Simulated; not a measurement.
Species: Lr11+. Configuration: [Rn] 5f6.

Method: Dirac Kohn-Sham, PBE, spin-unpolarised, spherical densities, finite nucleus; open shells fill j = l - 1/2 first; Fermi nuclear charge, rms radius 5.95 fm (estimated from 0.836 A^(1/3) + 0.57 fm); computed with a radial shooting solver on a logarithmic mesh with Libxc functionals.

Energy parts (eV):
part                       energy
total                 -1025627.36
kinetic                1350350.05
electron-nucleus      -2716173.27
Hartree                 356122.20
exchange-correlation    -15926.34

Orbitals (lengths in bohr, moments of r in powers of bohr; <r^-3> diverges for s and p1/2; r(max) is where P^2 peaks; r(90%) holds 90 % of the orbital's charge):
orbital  occ.  eigenvalue (eV)  <r^-3>    r(max)   <1/r>  r(90%)
1s1/2       2        -153462.9       -  0.006496   152.6  0.0215
2s1/2       2        -30153.46       -   0.04046   39.72  0.0753
2p1/2       2        -29255.05       -   0.02771   39.87  0.0643
2p3/2       4        -22426.05   53700   0.03820   26.01  0.0801
3s1/2       2        -8036.637       -    0.1151   14.21   0.183
3p1/2       2        -7611.974       -    0.1056   14.16   0.175
3p3/2       4        -5992.780   14020    0.1261   10.47   0.204
3d3/2       4        -5326.168    2522   0.09609   10.38   0.181
3d5/2       6        -5022.777    1800    0.1013   9.734   0.189
4s1/2       2        -2333.043       -    0.2550   6.095   0.380
4p1/2       2        -2132.396       -    0.2497   5.996   0.380
4p3/2       4        -1686.319    3942    0.2881   4.736   0.435
4d3/2       4        -1370.913   682.7    0.2744   4.566   0.435
4d5/2       6        -1293.134   471.9    0.2848   4.338   0.450
4f5/2       6        -878.1216   124.3    0.2361   4.110   0.439
4f7/2       8        -856.0884   114.4    0.2405   4.025   0.446
5s1/2       2        -706.3925       -    0.5145   2.800   0.750
5p1/2       2        -621.1239       -    0.5228   2.694   0.773
5p3/2       4        -499.8552    1074    0.5962   2.219   0.882
5d3/2       4        -373.6658   165.7    0.6239   2.022   0.960
5d5/2       6        -355.1228   113.2    0.6455   1.935   0.993
5f5/2       6        -208.4024   21.69    0.7147   1.589    1.21
5f7/2       0        -204.6649   19.81    0.7264   1.559    1.23
6s1/2       2        -250.9783       -     1.017   1.309    1.47
6p1/2       2        -219.8270       -     1.069   1.225    1.57
6p3/2       4        -189.7054   268.6     1.215   1.044    1.77
6d3/2       0        -146.9377   37.23     1.373  0.9038    2.04
6d5/2       0        -142.7575   25.79     1.416  0.8749    2.09
7s1/2       0        -124.4833       -     1.918  0.7005    2.64

The highest occupied level is 6p3/2 at -189.71 eV. The configuration is held as typed, so some empty levels lie below it. Summed over all electrons, <r^2> = 28.74 bohr^2, which gives a Langevin (diamagnetic) susceptibility term of -22.8 x 10^-6 cm^3/mol. The electron density at the nucleus is 1.574e+07 e/bohr^3. The density falls to 0.001 e/bohr^3 at r = 2.52 bohr.

Run time: the calculation behind this took 0.14 s of wall time on one thread (processor not recorded).
